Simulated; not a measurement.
Results of a calculation; reference values are marked as such.
Bk2+, 95 electrons, occupied as [Rn] 5f9. Level of theory: Dirac Kohn-Sham, Slater X-alpha with alpha = 0.585, spin-unpolarised, spherical densities, finite nucleus; open shells are shared between the two j in proportion to 2j + 1; Fermi nuclear charge, rms radius 5.82 fm (estimated from 0.836 A^(1/3) + 0.57 fm) (a radial shooting solver on a logarithmic mesh with Libxc functionals).

Radial electron density D(r) = 4 pi r^2 rho(r):

```
   r/bohr * D(r) (the largest magnitude, 190, reaches the edge; | marks zero)
 0.001447 |             *
 0.001685 |               *
 0.001946 |                  *
 0.002265 |                     *
 0.002616 |                        *
 0.003046 |                            *
 0.003517 |                                *
 0.004095 |                                   *
 0.004729 |                                      *
 0.005505 |                                         *
 0.006358 |                                           *
 0.007401 |                                            *
 0.008548 |                                            *
 0.009951 |                                           *
  0.01149 |                                         *
  0.01327 |                                        *
  0.01545 |                                      *
  0.01784 |                                      *
  0.02077 |                                        *
  0.02399 |                                           *
  0.02793 |                                                *
  0.03225 |                                                    *
  0.03755 |                                                      *
  0.04337 |                                                     *
  0.05048 |                                                  *
   0.0583 |                                              *
  0.06788 |                                            *
  0.07839 |                                             *
  0.09126 |                                                  *
   0.1054 |                                                     *
   0.1227 |                                                   *
   0.1417 |                                             *
    0.165 |                                     *
   0.1905 |                                 *
   0.2218 |                                    *
   0.2561 |                                       *
   0.2958 |                                     *
   0.3444 |                              *
   0.3977 |                     *
    0.463 |               *
   0.5347 |             *
   0.6225 |            *
   0.7189 |           *
   0.8369 |         *
   0.9665 |      *
    1.125 |     *
    1.299 |   *
    1.513 |  *
    1.747 | *
    2.034 |*
    2.349 |*
    2.734 *
    3.158 *
    3.676 *
    4.246 *
    4.943 *
    5.708 *
```

D(r) has 4 maxima, at r = 0.00795, 0.0391, 0.110, 0.269 bohr, and minima at 0.0167, 0.0684, 0.192 bohr, inside which lie 2.10, 10.80, 30.15 electrons.

The run behind this took 0.28 s of wall time on one thread (processor not recorded).
